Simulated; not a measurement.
`[I][GaH][CH]1CO1` + H₂ → `[GaH2][I]` + `C1CO1` at 500 K and 1 bar (hydrogenolysis of a Ga–C bond).

Gas-phase electronic energies from the program, PBE0-D4/def2-TZVP geometries. CCSD(T)/CBS adds triple-zeta CCSD(T) − MP2 to the extrapolated MP2 energy (def2 sets, frozen cores). This one scheme is used for every species. Elements past krypton have def2 core potentials. For Ga, I outer-core shells are correlated without core-valence functions, which leaves a few kJ/mol of doubt a bond. Scalar relativity is left out up to krypton. One conformer a species, not always the lowest.

```
           species  CCSD(T)/CBS energy (Eh)  H − E (kJ/mol)  S (J/(mol·K))
`[I][GaH][CH]1CO1`              -2375.05627           187.7          428.6
                H₂                 -1.17544            41.0          145.5
       `[GaH2][I]`              -2222.61527            60.6          314.2
           `C1CO1`               -153.62649           174.4          272.6
```

H − E and S are ideal-gas, rigid-rotor, harmonic terms from PBE0-D4/def2-TZVP, for one conformer and one mirror image of each species. For small species the MP2-based limit differs from directly extrapolated CCSD(T) by up to some mEh (0.8 for H₂); such offsets cancel only in part. 1 Eh = 2625.50 kJ/mol, R = 8.31446 J/(mol·K).

By hand: ΔE, ΔH, ΔS and ΔG.

ΔE = (-2222.61527) + (-153.62649) − (-2375.05627) − (-1.17544) = -0.01005 Eh = -26.4 kJ/mol. Δ(H − E) = 60.6 + 174.4 − 187.7 − 41.0 = 6.3, so ΔH = -20.1 kJ/mol. ΔS = 314.2 + 272.6 − 428.6 − 145.5 = 12.7 J/(mol·K). ΔG = -20.1 − 500 × (12.7)/1000 = -26.5 kJ/mol.

By hand: the equilibrium constant, and the temperature at which ΔG would vanish if ΔH and ΔS stayed fixed.

log₁₀ K = −ΔG/(RT ln 10) = 2.8. ΔH and −TΔS have one sign here, so there is no such temperature.

The number of gas molecules stays the same, so ΔS is small and ΔH decides. A doubt of 5 kJ/mol in ΔE shifts log₁₀ K by 0.5 here. Other conformers and mirror images would add mixing entropy, several J/(mol·K) or more a flexible species. Modes under 60 cm⁻¹, often nearly free rotors, make the harmonic entropy too high. These are equilibria of isolated gas molecules and say nothing of rates. Largest T1 diagnostic: 0.012 (customary marks: 0.02 for closed shells, 0.045 for open ones).

ΔS is within the doubt of such terms, so its sign, and with it that verdict, could turn.

Wall-clock times of runs on species here (2 to 9 atoms): PBE0-D4/def2-TZVP relaxation (4 runs), 0.15 s to 1.8 min each; PBE0-D4/def2-TZVP vibrational analysis (4 runs), 0.15 s to 3.2 min each. They ran on 2 to 4 threads of Arm Neoverse V1 (where recorded). Some hosts were shared with other jobs. The program was a development build.
